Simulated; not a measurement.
Consider the formal exchange of groups at the Si–C bond: `CC[SiH2][SnH3]` + `CF` → `FC[SiH2][SnH3]` + `CC`.

Gas-phase electronic energies from the program, PBE0-D4/def2-TZVP geometries. CBS: MP2 limit from def2 TZ/QZ plus the TZ coupled-cluster correction, frozen cores. This one scheme is used for every species. DFT in def2-TZVPP. B3LYP here is the variant with VWN-RPA as its local correlation; programs differ in this. Elements past krypton have def2 core potentials. For Sn outer-core shells are correlated without core-valence functions, which leaves a few kJ/mol of doubt a bond. Each species was taken in one conformer, which may not be the lowest.

(1) Is it downhill or uphill in electronic energy at CCSD(T)/CBS, and by how much? (An estimate is asked.)

(2) What do these levels give: PBE0-D4, B3LYP-D4, ωB97X-V, ωB97M-V, PBE, r2SCAN, PBE0, B3LYP, HF/def2-TZVPP, CCSD(T)/def2-TZVPP, HF/def2-QZVPP, MP2/CBS(def2)? (An estimate is asked.)

Largest T1 diagnostic among the species: 0.013.

Answers

(1) Computed: Uphill: ΔE = +14.2 kJ/mol.

(2) The program gave: PBE0-D4 11.9, B3LYP-D4 9.9, ωB97X-V 9.8, ωB97M-V 10.2, PBE 5.8, r2SCAN 8.4, PBE0 8.7, B3LYP 4.5, HF/def2-TZVPP 8.4, CCSD(T)/def2-TZVPP 13.7, HF/def2-QZVPP 8.8, MP2/CBS(def2) 17.9 kJ/mol.

In def2-TZVPP, CCSD(T) changes the Hartree–Fock value by +5.3 kJ/mol (the triples alone add +0.8 kJ/mol) and MP2 changes it by +8.9 kJ/mol. The D4 term adds +5.5 kJ/mol with B3LYP and +3.2 kJ/mol with PBE0; it sums over pairs of atoms, weighted by their polarisabilities, and B3LYP, whose exchange is more repulsive, gets the larger term.

Wall times of runs on species here (5 to 14 atoms): PBE0-D4/def2-TZVPP single point (4 runs), 0.55 to 2.5 s each on 2 to 4 threads, plus one NVIDIA H100 GPU for one of the runs; CCSD(T)/def2-QZVPP single point (2 runs), 16 s to 4.8 min each on 2 threads. They ran on AMD EPYC 7R13 or Arm Neoverse V2 (where recorded). Some hosts and some GPUs were shared, and the program was a development build.
